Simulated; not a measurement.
```yaml
crystal:
  periodic: [false, false, false]
  atoms:
    - {symbol: O, position_ang: [0.618670, 2.754348, 1.113592]}
    - {symbol: C, position_ang: [0.293537, 1.880515, 0.427812]}
    - {symbol: N, position_ang: [-0.069225, 1.032311, -0.356300]}
    - {symbol: Sn, position_ang: [-0.165015, -0.927034, -0.306470]}
    - {symbol: F, position_ang: [-1.362971, -1.542817, 1.008825]}
    - {symbol: F, position_ang: [1.512274, -1.710465, 0.037396]}
    - {symbol: F, position_ang: [-0.766069, -1.554858, -1.970456]}
basis:
  gaussian: {orbitals: def2-mTZVPP}
magnetization: {spin_polarized: true, initial_magnetization: 1}
hamiltonian: {xc: {name: BLYP}}
scf: {lower_state_search: full}
```

```sh
$ dft run in.yaml --threads 4 --pin off --events-out ev --progress --plain --max-ram 10444MiB
```

(1) How does the program answer? (Estimate.)

## Answers

(1) The calculation gave: The program refused the input.
```
Error: a molecule whose nuclei and cores have a total charge of 70 cannot have a net charge of 0 together with 1 unpaired electrons
```
